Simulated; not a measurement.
The numbers below are computed, except where a source is named.
Cf71+, configuration [Ar] 3d9. Level of theory: scalar-relativistic Kohn-Sham, LB94 model potential, spin-polarised, spherical densities, finite nucleus; open shells are filled with parallel spins first (spin-orbit coupling, left out, can overturn this in heavy ions); Fermi nuclear charge, rms radius 5.84 fm (estimated from 0.836 A^(1/3) + 0.57 fm) (a radial shooting solver on a logarithmic mesh with Libxc functionals).

Normalised radial functions P(r) = r R(r), r in bohr:

r         3p down   3d up  3d down
0.001676   0.0627  0.0006   0.0006
0.002081   0.0878  0.0010   0.0010
0.002562   0.1210  0.0018   0.0018
0.003179   0.1683  0.0031   0.0031
0.003946   0.2329  0.0055   0.0055
0.004897   0.3201  0.0096   0.0096
0.006078   0.4357  0.0167   0.0167
0.007543   0.5856  0.0290   0.0290
0.009362   0.7738  0.0500   0.0500
0.01153    0.9910  0.0837   0.0837
0.01431    1.2447  0.1410   0.1410
0.01775    1.5029  0.2334   0.2334
0.02204    1.7199  0.3777   0.3778
0.02735    1.8240  0.5941   0.5944
0.03394    1.7223  0.9021   0.9024
0.04212    1.3206  1.3105   1.3109
0.05186    0.6010  1.7837   1.7841
0.06437   -0.4463  2.3012   2.3015
0.07989   -1.6091  2.7379   2.7378
0.09915   -2.5676  2.9531   2.9525
0.1231    -2.9934  2.8273   2.8267
0.1527    -2.7403  2.3399   2.3398
0.1895    -1.9728  1.6181   1.6185
0.2334    -1.1163  0.9190   0.9196
0.2896    -0.4537  0.3890   0.3896
0.3595    -0.1262  0.1167   0.1169
0.4461    -0.0221  0.0228   0.0229

3p down: eigenvalue -10004.2 eV, 1 radial node at r = 0.0590 bohr, <r> = 0.136 bohr, 90 % of the charge inside 0.202 bohr. 3d up: eigenvalue -9003.2 eV, 0 radial nodes, <r> = 0.123 bohr, 90 % of the charge inside 0.189 bohr. 3d down: eigenvalue -8996.6 eV, 0 radial nodes, <r> = 0.123 bohr, 90 % of the charge inside 0.189 bohr.

Timing: the calculation behind this needed 0.18 s (wall time) on one thread (processor not recorded).
